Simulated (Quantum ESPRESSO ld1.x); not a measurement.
Results of a calculation; reference values are marked as such.
Np29+, configuration [Kr] 4d10 4f14 5s2 5p2 (the NIST ground configuration). Level of theory: Dirac Kohn-Sham, LDA (Slater exchange, Perdew-Zunger correlation), spin-unpolarised, spherical densities, point nucleus; open shells are shared between the two j in proportion to 2j + 1 (ld1.x of Quantum ESPRESSO 7.5).

Radial electron density D(r) = 4 pi r^2 rho(r):

| r (bohr) | D(r) (e/bohr) |
|---|---|
| 0.00104 | 25.94 |
| 0.001354 | 36.04 |
| 0.001749 | 48.72 |
| 0.002278 | 65.01 |
| 0.002966 | 84.21 |
| 0.003862 | 105.0 |
| 0.004989 | 124.1 |
| 0.006496 | 139.0 |
| 0.008458 | 145.1 |
| 0.01101 | 140.9 |
| 0.01434 | 131.0 |
| 0.01853 | 126.7 |
| 0.02412 | 138.7 |
| 0.03141 | 164.2 |
| 0.0409 | 179.8 |
| 0.05283 | 166.9 |
| 0.0688 | 145.2 |
| 0.08958 | 154.8 |
| 0.1166 | 174.2 |
| 0.1507 | 147.5 |
| 0.1962 | 109.0 |
| 0.2555 | 117.7 |
| 0.3327 | 113.7 |
| 0.4297 | 67.49 |
| 0.5596 | 28.26 |
| 0.7286 | 10.39 |
| 0.9488 | 2.184 |
| 1.226 | 0.1732 |
| 1.596 | 0.003094 |

D(r) has 4 maxima, at r = 0.00859, 0.0416, 0.117, 0.288 bohr, and minima at 0.0178, 0.0733, 0.209 bohr, inside which lie 2.08, 10.87, 30.45 electrons.

The run behind this took 1.5 s (wall time) on one thread (processor not recorded).
